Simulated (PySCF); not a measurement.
In(H)(Me)2(OH2) (C2H9InO), SMILES O.[InH]([CH3])[CH3] (of its parts, which are bonded in the computed structure), neutral, multiplicity 1. Atoms are numbered in the order given.

```xyz
13

In    -0.2535     0.1499     0.2042
H     -1.3549    -0.5335     1.3974
C      1.7460     0.7772     0.8813
H      2.1037     0.1635     1.7235
H      1.7180     1.8247     1.2226
H      2.4775     0.7186     0.0588
C     -1.0007     0.7865    -1.7524
H     -1.5570     1.7328    -1.6576
H     -1.6828     0.0302    -2.1698
H     -0.1690     0.9444    -2.4556
O      0.5896    -2.0938    -0.3715
H      0.1645    -2.7323     0.2200
H      1.5311    -2.1253    -0.1452
```

Geometry: B3LYP-D3(BJ)/def2-SVP. The structure was generated by enumeration; whether it is a known compound was not checked. The def2 effective core potentials stand for the cores of In; spin–orbit coupling is left out.

These are PySCF with TDA-PBE/def2-SVPD values and carry that method's errors.

Vertical excitations. The molecule is in vacuum.

List the lowest excited states. (Estimate from the structure and the level; the computed values follow.)


```json
[
 {"state": "S1", "energy (eV)": "4.22", "λ (nm)": "293", "f": "0.001", "main pairs": "HOMO→LUMO 100 %"},
 {"state": "S2", "energy (eV)": "4.51", "λ (nm)": "275", "f": "0.005", "main pairs": "HOMO−1→LUMO 100 %"},
 {"state": "S3", "energy (eV)": "5.29", "λ (nm)": "235", "f": "0.047", "main pairs": "HOMO→LUMO+1 94 %"},
 {"state": "S4", "energy (eV)": "5.57", "λ (nm)": "223", "f": "0.014", "main pairs": "HOMO−1→LUMO+1 93 %"},
 {"state": "S5", "energy (eV)": "6.11", "λ (nm)": "203", "f": "0.017", "main pairs": "HOMO→LUMO+2 57 %, HOMO→LUMO+3 38 %"},
 {"state": "S6", "energy (eV)": "6.28", "λ (nm)": "198", "f": "0.011", "main pairs": "HOMO→LUMO+3 40 %, HOMO−1→LUMO+2 20 %, HOMO→LUMO+2 20 %, HOMO→LUMO+5 15 %"},
 {"state": "S7", "energy (eV)": "6.37", "λ (nm)": "195", "f": "0.087", "main pairs": "HOMO−1→LUMO+3 38 %, HOMO−1→LUMO+2 37 %, HOMO→LUMO+5 14 %"},
 {"state": "S8", "energy (eV)": "6.45", "λ (nm)": "192", "f": "0.016", "main pairs": "HOMO→LUMO+4 92 %"},
 {"state": "S9", "energy (eV)": "6.53", "λ (nm)": "190", "f": "0.131", "main pairs": "HOMO−1→LUMO+3 38 %, HOMO−1→LUMO+2 22 %, HOMO−1→LUMO+5 17 %, HOMO−1→LUMO+4 8 %"},
 {"state": "S10", "energy (eV)": "6.73", "λ (nm)": "184", "f": "0.009", "main pairs": "HOMO−1→LUMO+4 75 %"},
 {"state": "T1", "energy (eV)": "4.15", "λ (nm)": "299", "f": "0", "main pairs": "HOMO→LUMO 100 %"},
 {"state": "T2", "energy (eV)": "4.36", "λ (nm)": "284", "f": "0", "main pairs": "HOMO−1→LUMO 100 %"},
 {"state": "T3", "energy (eV)": "4.95", "λ (nm)": "250", "f": "0", "main pairs": "HOMO→LUMO+1 98 %"},
 {"state": "T4", "energy (eV)": "5.15", "λ (nm)": "241", "f": "0", "main pairs": "HOMO−1→LUMO+1 97 %"}
]
```
Triplets are in the Tamm–Dancoff approximation.
